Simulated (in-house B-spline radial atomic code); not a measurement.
**Ionising the americium ion Am¹⁷⁺ with different functionals**

Computed with a B-spline radial code for spherical atoms: four-component Dirac-Coulomb Hamiltonian, Fermi nucleus of rms radius 5.9048 fm, spin-restricted, spherical fractional occupations for the functionals. The ionisation energy is the difference of two self-consistent energies, [Xe] 4f14 5d10 → [Xe] 4f14 5d9, without Breit or QED terms; ε is the level of the shell that loses the electron (mean over j). The electron is taken from both j subshells in proportion to 2j + 1, so the result is a j average, not the step between ground levels.

```
           method  rung  ΔSCF (eV)  -ε(5d) (eV)
 relativistic LDA   LDA          ?            ?
LDA exchange-only   LDA     427.50       413.20
           PBEsol   GGA          ?            ?
             OLYP   GGA     430.93       416.61
```

(1) What does PBEsol give?

(2) What does relativistic LDA give?

(3) How do they compare with the NIST value?

Results:

(1) ΔSCF 429.67 eV, and -ε(5d) = 415.37 eV.

(2) ΔSCF 429.65 eV, and -ε(5d) = 415.35 eV.

(3) NIST lists 424 eV ± 3 (tabulated theory, ground level to ground level). Errors run from +3.50 to +6.93 eV. The correlated functionals all miss on the same side by more than they spread, so the cause is common to them (Breit-QED terms, spin polarisation, the choice among j levels, multiplet and fine-structure energies, or a listed next ion that isn't the cheapest removal here) and closeness doesn't rank the functionals.

Timing: 4 timed runs behind this took 1.7 to 2.1 s of wall time each, on one thread (processor not recorded).
